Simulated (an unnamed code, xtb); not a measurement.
One start relaxed at several levels (xtb for GFN2-xTB, else the unnamed code in def2-TZVP with def2 ECPs; correlated levels with the program's default frozen cores; the unnamed code runs restricted): SnH2(CH3)2, start shape: tetrahedral.

```xyz
11

Sn     0.1141     0.8253    -0.1293
H      0.6425     1.9453     1.0497
H     -0.1471     1.6379    -1.6108
C     -1.7315    -0.0927     0.5245
H     -2.3326    -0.3602    -0.3445
H     -1.5071    -0.9902     1.1009
H     -2.2862     0.6092     1.1473
C      1.6217    -0.7010    -0.4003
H      1.5849    -1.0710    -1.4250
H      2.6068    -0.2786    -0.2023
H      1.4345    -1.5239     0.2895
```
Charge 0, spin multiplicity 1.

MP2 started from a stationary point reached with B3LYP (VWN5)-D3(BJ)/def2-TZVP with def2 ECPs. Bonds are judged by distance (1.2 times the sum of covalent radii, 1.32 for bridging hydrogen, 1.5 where pieces are held stiffly; atoms across a flat four-ring of two O, N, S or halogen bridges, and doubly bridged s-block atoms, are not joined).

| level | first stationary point | lowering from it (kcal/mol) | final structure | point group | C–Sn bonds (Å) | C–H bonds (Å) | Sn–H bonds (Å) | lowest mode (cm⁻¹) | rough cost (core-s, shared machine) |
|---|---|---|---|---|---|---|---|---|---|
| GFN2-xTB | minimum | 0.0 | same bonds, tetrahedral | C2v | 2.162 | 1.083 to 1.084 | 1.677 | 91 | - |
| B3LYP (VWN5)-D3(BJ) | minimum | 0.0 | same bonds, tetrahedral | C2v | 2.162 | 1.089 to 1.090 | 1.720 | 91 | 200 |
| MP2 | minimum | 0.0 | same bonds, tetrahedral | C2v | 2.128 | 1.090 | 1.695 | 101 | 400 (from a pre-relaxed start) |
